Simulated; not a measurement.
An input meant for the cluster V₂S₃ (charge 0, singlet; atoms displaced at random, 0.08 Å in each coordinate).

```yaml
crystal:
  periodic: [false, false, false]
  atoms:
    - {symbol: V, position_ang: [-0.503048, -0.456927, -0.791071]}
    - {symbol: V, position_ang: [0.296318, 0.343617, 0.839012]}
    - {symbol: S, position_ang: [0.243376, -1.655944, 0.934518]}
    - {symbol: S, position_ang: [1.572994, 0.493275, -1.252829]}
    - {symbol: S, position_ang: [-1.699435, 1.263491, 0.114252]}
basis:
  gaussian: {orbitals: def2-SVPD}
hamiltonian: {xc: {name: B97M-V}, pseudopotentials: {relativity: scalar}}
outputs: {forces: true}
output: {forces: true}
```

```sh
$ dft run in.yaml --threads 4 --pin off --events-out ev --progress --plain --max-ram 4787MiB
```

Shortened log:

```
Error: YAML parse error: error: line 12 column 1: unknown field `outputs`, expected one of crystal, accuracy, basis, kpoints, hamiltonian, magnetization, projection, total_charge, correlation, batch, efield, external_charges, scf, relax, neb, saddle, md, ramp, phonons, dielectric, real_time, elastic, magnetic_configurations, gw, evaluate, workflow, output, checkpoint, execution
10 |   gaussian: {orbitals: def2-SVPD}
11 | hamiltonian: {xc: {name: B97M-V}, pseudopotentials: {relativity: …
12 | outputs: {forces: true}
13 | output: {forces: true}
```

In this input the input holds a key that doesn't belong there. The input was rejected before any iteration.

The calculation behind this (5 atoms in its input) lasted 0.05 s of wall time on 4 threads of Arm Neoverse V2. The host was shared, so the time is rough. The program was a development build.
